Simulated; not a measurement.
All-electron atom: As in [Ar] 3d10 4s2 4p3. Calculated with a radial shooting solver on a logarithmic mesh with Libxc functionals: scalar-relativistic Kohn-Sham, PBE, spin-polarised, spherical densities, finite nucleus; open shells are filled with parallel spins first; Fermi nuclear charge, rms radius 4.0968 fm.

Unscreened Slater integrals over Kohn-Sham orbitals (eV). They are taken over the spin-up orbitals.

F0(4p,4p): 9.8393
F2(4p,4p): 5.0437
F0(4p,4s): 10.976
G1(4p,4s): 7.0044
F0(4p,3d): 13.007
F2(4p,3d): 2.3706
G1(4p,3d): 0.82756
G3(4p,3d): 0.72171
F0(4p,3p): 13.090
F2(4p,3p): 2.1033
G0(4p,3p): 0.48669
G2(4p,3p): 0.55506
F0(4s,4s): 12.642
F0(4s,3d): 16.208
G2(4s,3d): 1.4409
F0(4s,3p): 16.357
G1(4s,3p): 0.96437
F0(3d,3d): 36.958
F2(3d,3d): 17.356
F4(3d,3d): 10.851
F0(3d,3p): 38.184
F2(3d,3p): 18.172
G1(3d,3p): 22.190
G3(3d,3p): 13.622
F0(3p,3p): 39.822
F2(3p,3p): 19.920

Derived for the open shells (J is the average intra-shell exchange parameter used in DFT+U). 4p: J = F2/5 = 1.009 eV.

Time and hardware: the run behind this took 0.25 s on one thread (processor not recorded).
